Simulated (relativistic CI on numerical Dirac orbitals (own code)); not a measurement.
# Energy levels of Bh¹⁰⁶⁺

These numbers are calculated, not measured: Dirac equation for one electron, model QED (radiative potential, 1s self-energy scaled to tabulated hydrogen-like ionisation energies) (own radial code, finite nucleus).

Configurations in the expansion: 1s, 2s, 2p, 3s, 3p, 3d, 4s, 4p, 4d, 4f, 5s, 5p, 5d, 5f, 5g, 6s, 6p, 6d. Levels of other configurations are missing.

The lowest level is 1s 2S_1/2, with 100 % of that term; Hund's rules for 1s give 2S with J = 1/2, in agreement.

```csv
No.,Configuration,Term,J,E (Ry),%,Landé g,Lifetime (s)
1,1s,2S,1/2,0.0,100,1.509,
2,2p,2P°,1/2,10287.9,100,0.535,1.15e-17
3,2s,2S,1/2,10305.5,100,1.872,
4,2p,2P°,3/2,11010.1,100,1.250,1.47e-17
5,3p,2P°,1/2,12431.3,100,0.611,4.48e-17
6,3s,2S,1/2,12436.5,100,1.947,3.51e-16
7,3d,2D,3/2,12646.3,100,0.761,8.91e-17
8,3p,2P°,3/2,12646.7,100,1.296,4.56e-17
9,3d,2D,5/2,12694.6,100,1.165,1.13e-16
10,4p,2P°,1/2,13147.3,100,0.636,1.12e-16
11,4s,2S,1/2,13149.4,100,1.972,5.87e-16
12,4d,2D,3/2,13236.2,100,0.778,1.99e-16
13,4p,2P°,3/2,13236.4,100,1.313,1.04e-16
14,4f,2F°,5/2,13256.8,100,0.837,4.91e-16
15,4d,2D,5/2,13256.8,100,1.180,2.54e-16
16,4f,2F°,7/2,13266.4,100,1.124,5.31e-16
17,5p,2P°,1/2,13465.1,100,0.647,2.24e-16
18,5s,2S,1/2,13466.1,100,1.984,1.00e-15
19,5d,2D,3/2,13509.7,100,0.786,3.77e-16
20,5p,2P°,3/2,13509.8,100,1.320,2.01e-16
21,5f,2F°,5/2,13520.3,100,0.844,9.28e-16
22,5d,2D,5/2,13520.3,100,1.188,4.83e-16
23,5g,2G,7/2,13525.2,100,0.876,1.68e-15
24,5f,2F°,7/2,13525.2,100,1.131,1.01e-15
25,5g,2G,9/2,13528.1,100,1.099,1.74e-15
26,6p,2P°,1/2,13632.3,100,0.653,3.95e-16
27,6s,2S,1/2,13632.9,100,1.990,1.61e-15
28,6d,2D,3/2,13657.8,100,0.790,6.41e-16
29,6p,2P°,3/2,13657.8,100,1.325,3.44e-16
30,6d,2D,5/2,13663.9,100,1.192,8.21e-16
```

Energies count from the lowest computed level; ° marks odd parity; lifetimes are radiative, by E1, M1, E2, M2 decay to levels of this space only; some are left blank where a channel outside the calculation adds to the decay or the decay crosses a small, uncertain gap.

A run of the calculation behind this needed 1.6 s of wall time on one thread (processor not recorded).
